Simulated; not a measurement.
A search over several starts for the lowest SCF solution of AuCIO⁺, that is Au(CO)I with one electron fewer at the given spin, in a small basis.

```yaml
crystal:
  periodic: [false, false, false]
  atoms:
    - {symbol: Au, position_ang: [-0.005478, 0.001874, -0.608088]}
    - {symbol: C, position_ang: [0.010814, -0.003502, 1.318500]}
    - {symbol: O, position_ang: [0.020786, -0.006860, 2.449584]}
    - {symbol: I, position_ang: [-0.026122, 0.008488, -3.159996]}
basis:
  gaussian: {orbitals: def2-SVP}
total_charge: 1
magnetization: {spin_polarized: true, initial_magnetization: 1}
hamiltonian: {xc: pbe0, dispersion: d4}
output: {orbitals: {seedname: orbitals}}
```

```sh
$ dft run in.yaml --threads 2 --pin off --events-out ev --progress --plain --max-ram 4352MiB
```

It prints (some lines left out):

```
Functional definition: PBE0
934 factors; integrals over basis functions are off by at most 1.0e-3 eV
mean field evaluation 1: about -14858.8054 eV, gradient 3.8e1 eV
mean field evaluation 2: about -14839.4079 eV, gradient 7.3e1 eV
mean field evaluation 4: about -14865.0473 eV, gradient 5.3e0 eV
mean field evaluation 8: about -14865.3580 eV, gradient 1.1e0 eV
mean field evaluation 16: about -14865.3628 eV, gradient 3.8e-4 eV
mean field evaluation 32: about -14865.3628 eV, gradient 1.7e-4 eV
mean field -14865.36282624 eV, -546.2920077596 hartree, gradient 2.8e-6 eV, S^2 0.752447; 4 other end points of the search recorded, 0 dependent functions left out
reference -14865.36285127 eV, -546.2920086795 hartree; 29, 28 occupied and 57, 58 virtual orbitals, 934 factors
Total energy: -14865.45251996 eV, -546.2953039430 hartree
```

It took 23 s on 2 threads of Intel Xeon Platinum 8375C on a shared host.

In the def2 sets Au, I take a core potential; there is no spin–orbit coupling.
